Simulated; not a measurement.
Reactions of `B[SiH2]OCC`.

Gas-phase electronic energies from the program, PBE0-D4/def2-TZVP geometries. CBS: MP2 limit from def2 TZ/QZ plus the TZ coupled-cluster correction, frozen cores. This one scheme is used for every species. Functionals use def2-TZVPP. B3LYP here is the variant with VWN-RPA as its local correlation; programs differ in this. Each species was taken in one conformer, which may not be the lowest.

```tsv
reaction	MP2/CBS(def2) (eV)	B3LYP-D4 (eV)	B2PLYP (eV)	CCSD(T)/CBS(def2) (eV)
`B[SiH2]OCC` → `BOCC` + `[SiH2]`	1.67	1.44	1.42	1.51
`B[SiH2]OCC` + PH₃ → `CCO[SiH2]P` + BH₃	-0.54	-0.42	-0.43	-0.45
`B[SiH2]OCC` + HCl → `CCO[SiH2]Cl` + BH₃	-1.52	-1.37	-1.42	-1.39
`B[SiH2]OCC` → `B[SiH2]COC`	1.67	1.55	1.59	1.60
`B[SiH2]OCC` → `CB(C)O[SiH3]`	-3.31	-3.17	-3.20	-3.18
`B[SiH2]OCC` → `BC(O)[SiH2]C`	0.23	0.29	0.33	0.29
`B[SiH2]OCC` + H₂ → `CCO[SiH3]` + BH₃	-0.44	-0.41	-0.49	-0.41
`B[SiH2]OCC` → `CCBO[SiH3]`	-2.70	-2.56	-2.62	-2.59
`B[SiH2]OCC` + `OBF` → `B[SiH2]OBF` + ethanol	0.03	0.03	0.02	0.02
```

Largest T1 diagnostic: 0.014, for `[SiH2]`.

Wall-clock times of runs on species here (2 to 14 atoms): PBE0-D4/def2-TZVPP single point (17 runs), 0.05 to 6 s each; CCSD(T)/def2-TZVPP single point (17 runs), 0.1 s to 7.3 min each. They ran on 2 to 4 threads of various Arm Neoverse and Intel Xeon processors (where recorded). Some hosts were shared with other jobs. The program was a development build.
